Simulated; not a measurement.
Reactions of `CC(C)[O][Ge][OH]`.

Isolated molecules relaxed with PBE0-D4/def2-TZVP; ΔE leaves out vibrations. CCSD(T)/CBS adds triple-zeta CCSD(T) − MP2 to the extrapolated MP2 energy (def2 sets, frozen cores). This one scheme is used for every species. DFT in def2-TZVPP. For Ge outer-core shells are correlated without core-valence functions, which leaves a few kJ/mol of doubt a bond. Scalar relativity is left out up to krypton. Each species was taken in one conformer, which may not be the lowest.

```tsv
reaction	ωB97X-V (kJ/mol)
`CC(C)[O][Ge][OH]` + `CS[SiH](F)Cl` → `C[S][Ge][OH]` + `CC(C)O[SiH](F)Cl`	-59
`CC(C)[O][Ge][OH]` + `CC(C)[SiH]` → `CC(C)[Si]C(C)C` + `[OH][Ge][OH]`	-42
`CC(C)[O][Ge][OH]` + CH₄ → `CC(C)C` + `[OH][Ge][OH]`	-18
`CC(C)[O][Ge][OH]` + `CC(=O)O` → `[OH][Ge][OH]` + `CC(=O)OC(C)C`	-7
```

Problem. Give the CCSD(T)/CBS values in the same order. (Best estimate.)

Solution. The calculation gave: -64, -51, -20, -6 kJ/mol.

Largest T1 diagnostic: 0.015, for `[OH][Ge][OH]`.

Wall-clock times of runs on species here: PBE0-D4/def2-TZVP vibrational analysis (6 runs), 1.7 s to 3.9 min each. They ran on 2 to 4 threads of Arm Neoverse V1 or Intel Xeon 6975P-C (where recorded). Some shared hosts; development build.
